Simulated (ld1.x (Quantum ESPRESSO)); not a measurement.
# LDA (PZ) RRKJ dataset for lithium (Li), scalar-relativistic all-electron reference.

lithium, norm-conserving RRKJ (Kleinman–Bylander form), made with ld1.x (Quantum ESPRESSO) 7.5 (LDA (PZ), scalar-relativistic). Core [He], reference 2s0.5 2p0.5. Waves: 2s (bound): rc 2.40 bohr; 3d channel at 0.1 Ry: rc 3.80 bohr; 2p (bound): rc 4.20 bohr. Local part: the p channel. Core correction: none.

All-electron outer shells of the reference configuration (LDA (PZ), scalar-relativistic, ld1.x):

```csv
shell,level (eV),outermost node (bohr),outermost maximum (bohr)
1s,-51.85,–,0.36
2s,-3.13,0.84,3.08
2p,-1.38,–,3.86
```

(1) Does this generation succeed?

Results:

(1) No. ld1.x (Quantum ESPRESSO) 7.5 stopped with "compute_chi: n is too large": the Bessel-function wave could not be built (negative determinant in compute_phi), and the routine for χ then failed on it.

Cost: the calculation behind this lasted 0.04 s of wall time on one thread (processor not recorded).
